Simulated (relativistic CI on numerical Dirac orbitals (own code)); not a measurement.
Radial parameters of Bh⁶¹⁺

These numbers are calculated, not measured: Dirac-Coulomb-Breit CI, KLI orbitals optimised for each configuration, model QED (radiative potential, 1s self-energy scaled to tabulated hydrogen-like ionisation energies), unscaled Slater integrals (own radial code, finite nucleus).

Slater integrals F^k, G^k are unscaled and averaged over j, outside the closed core [Ar] 3d10; ζ comes from projecting the Hamiltonian with its Breit term on Σ l·s of the shell.

- 4s2 4p6 4d9 4f: ζ(4d) = 381130, F^2(4d,4f) = 392550, F^4(4d,4f) = 253970, G^1(4d,4f) = 379060, G^3(4d,4f) = 268050, G^5(4d,4f) = 198990, ζ(4f) = 84628 cm⁻¹; <r>(4d) = 0.2561, <r^2>(4d) = 0.07524, <r>(4f) = 0.2347, <r^2>(4f) = 0.06219 (bohr units).
- 4s2 4p5 4d10 4f: ζ(4p) = 3.5349e+06, F^2(4p,4f) = 400520, G^2(4p,4f) = 306890, G^4(4p,4f) = 227740, ζ(4f) = 84419 cm⁻¹; <r>(4p) = 0.2525, <r^2>(4p) = 0.07277, <r>(4f) = 0.2347, <r^2>(4f) = 0.06219 (bohr units).
- 4s 4p6 4d10 4f: G^3(4s,4f) = 293200, ζ(4f) = 85071 cm⁻¹; <r>(4s) = 0.2358, <r^2>(4s) = 0.06288, <r>(4f) = 0.2345, <r^2>(4f) = 0.06212 (bohr units).

Averages of the first 10 configurations, taken without configuration mixing, which lowers the lowest level and can move excited configurations by several eV; other configurations of the list can lie among them:

```
  Configuration  Parity  States  Average energy above the lowest level (eV)
   4s2 4p6 4d10    even       1                                         0.2
 4s2 4p6 4d9 4f     odd     140                                       436.7
4s2 4p5 4d10 4f    even      84                                      1063.6
 4s 4p6 4d10 4f     odd      28                                      1724.5
 4s2 4p6 4d9 5s    even      20                                      1171.4
 4s2 4p6 4d9 5p     odd      60                                      1458.7
 4s2 4p6 4d9 5d    even     100                                      1734.5
4s2 4p5 4d10 5s     odd      12                                      1799.9
   4p6 4d10 4f2    even      91                                      3453.7
    4p6 4d9 4f3     odd    3640                                      3891.5
```

The run behind this took 2.1 s of wall time on one thread of Arm Neoverse V2. The host was shared, so the time is rough.
